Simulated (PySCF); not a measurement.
A species of formula C5H10B2Cl2 has this rotational fingerprint, computed with PySCF 2.14.0, PBE0-D3(BJ)/def2-SVP geometry optimisation, gas phase:

- Rotational constants: A = 1783, B = 765.3, C = 621.8 MHz
- Dipole components: |μa| = 1.62 D, |μb| = 0.17 D, |μc| = 0.52 D
- Inertial defect: -131.03 u·Å²
- κ: -0.75

**Question.** Which structure is it? (One computed conformer of each.)
A. `[Cl:1][B:2]([Cl:3])[C@@H:4]1[CH2:5][BH:6][CH2:7][CH2:8][CH2:9]1` with Cl1–B2–C4–C5 21°, B2–C4–C5–B6 -73°, C4–C5–B6–C7 -31°, C5–B6–C7–C8 25°, B6–C7–C8–C9 -35°
B. `[Cl:1][B:2]([Cl:3])[C@@H:4]1[BH:5][CH2:6][CH2:7][CH2:8][CH2:9]1` with Cl1–B2–C4–B5 110°, B2–C4–B5–C6 -115°, C4–B5–C6–C7 -16°, B5–C6–C7–C8 38°, C6–C7–C8–C9 -60°

**Answer.** B. It is ClB(Cl)[C@@H]1BCCCC1, an asymmetric top, point group C1. The candidates at the same level (rigid rotor, commonest isotopes):

| SMILES | A (MHz) | B (MHz) | C (MHz) | μa (D) | μb (D) | μc (D) | Δ (u·Å²) | point group | rotor |
| --- | --- | --- | --- | --- | --- | --- | --- | --- | --- |
| ClB(Cl)[C@@H]1CBCCC1 | 1680 | 898.2 | 759.2 | 0.69 | 1.22 | 0.38 | -197.82 | C1 | asymmetric top |
| ClB(Cl)[C@@H]1BCCCC1 | 1783 | 765.3 | 621.8 | 1.62 | 0.17 | 0.52 | -131.03 | C1 | asymmetric top |

`ClB(Cl)[C@@H]1CBCCC1` has C 22 % too high. No structure here is proved a minimum.

Of two timed runs behind this (PBE0-D3(BJ)/def2-SVP geometry optimisation; inputs of 19 atoms), the shorter needed 3.1 min of wall time and the longer 3.4 min, on one thread of Arm Neoverse N1 or Intel Xeon 6975P-C. The hosts were shared with other jobs.
